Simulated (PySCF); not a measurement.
**Computed vibrations of Ra(NH2)2**

Ra(NH2)2 (singlet). PySCF 2.14.0, RKS PBE0, Ra CRENBL with ECP78, N def2-SVP, H def2-SVP; non-relativistic Hamiltonian with scalar-relativistic core potentials where named; density fitting; no spin-orbit coupling. Central differences of gradients.

```xyz
7

Ra    0.0000    0.0000   -0.1952
N     1.9708    0.1509    1.3241
H     1.9118    0.1592    2.3461
H     2.9761    0.2069    1.1447
N    -1.9708   -0.1509    1.3241
H    -1.9118   -0.1592    2.3461
H    -2.9761   -0.2069    1.1447
```

Run from Python with OMP_NUM_THREADS=2. Where DIIS fails, smearing, a level shift and second-order steps follow.
It took 44 s on 2 threads of Arm Neoverse V1 (shared host).

(1) What are the harmonic wavenumbers and infrared intensities?

(2) Is this a minimum?

Results:

(1) Modes are labelled in C2; negative numbers are unstable modes, those under 60 cm⁻¹ near the noise; a finer grid moves soft modes by up to 10 cm⁻¹.
| cm⁻¹ | km/mol | symmetry |
| --- | --- | --- |
| 86 | 2.0 | a |
| 168 | 0.1 | a |
| 199 | 11.3 | b |
| 275 | 24.0 | b |
| 338 | 27.9 | a |
| 411 | 158.9 | b |
| 427 | 68.5 | a |
| 466 | 0.1 | a |
| 485 | 412.4 | b |
| 1528 | 0.7 | b |
| 1533 | 1.5 | a |
| 3495 | 7.4 | b |
| 3496 | 3.1 | a |
| 3574 | 2.0 | b |
| 3575 | 2.0 | a |

(2) Yes. Ideal gas at 298.15 K and 1 bar: S = 341.3 J/(mol K), Cp = 94.3 J/(mol K), H − H(0 K) = 20.0 kJ/mol (rigid rotor, harmonic modes, spin degeneracy alone).
